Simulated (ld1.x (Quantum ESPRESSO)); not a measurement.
Pseudopotential generation for Te: ultrasoft, PBE, scalar-relativistic.

tellurium, ultrasoft, made with ld1.x (Quantum ESPRESSO) 7.5 (PBE, scalar-relativistic). Core [Ar] 3d10, reference 4s2 4p6 4d10 5s2 5p4. Waves: 4s (bound): rcut 1.10, rcutus 1.25 bohr; 5s (bound): rcut 1.10, rcutus 1.25 bohr; 4p (bound): rcut 1.05, rcutus 1.25 bohr; 5p (bound): rcut 1.05, rcutus 1.25 bohr; 4d (bound): rcut 0.70, rcutus 0.90 bohr; 4d channel at 0.85 Ry: rcut 0.70, rcutus 0.90 bohr. Local part: all-electron potential smoothed inside 0.85 bohr (lloc = -1). Core correction: none. Augmentation charge: PSQ, inside the norm-conserving radii.

All-electron outer shells of the reference configuration (PBE, scalar-relativistic, ld1.x):

```tsv
shell	level (eV)	outermost node (bohr)	outermost maximum (bohr)
3p	-803.91	0.13	0.29
3d	-560.05	–	0.24
4s	-164.39	0.38	0.70
4p	-114.41	0.38	0.74
4d	-41.65	0.36	0.81
5s	-15.11	0.91	1.80
5p	-5.95	1.00	2.17
```

Calculated quality:

| Item | Value |
| --- | --- |
| Ghost test | ghost state, extra bound levels that the all-electron valence spectrum of the same l lacks: s at -1514.6 eV (p not tested); a true bound ghost makes a file unfit for plane-wave use (spherical-Bessel basis up to 400 Ry, 20 bohr box) |
| Largest excitation error | -132 meV (all-electron minus pseudo) for 4s2 4p6 4d10 5s0 5p6, out of 7 test configurations |
| Lowest eigenvalue of the overlap operator | -0.01 (p channel); it is negative, so in a basis up to 400 Ry S is not positive definite and the file is unfit for use |
| Density cutoff estimated by the generator | 800 Ry |

Note: ghost state, extra bound levels that the all-electron valence spectrum of the same l lacks: s at -1514.6 eV (p not tested). A true bound ghost makes a file unfit for plane-wave use. Its overlap operator is not positive definite in a basis up to 400 Ry (lowest eigenvalue p -0.01), so the file is unfit for use: the generalised eigenproblem breaks down once the basis is large enough, and its test numbers describe a broken file.

Generation and tests took about 2.8 s on one core of a shared server CPU.
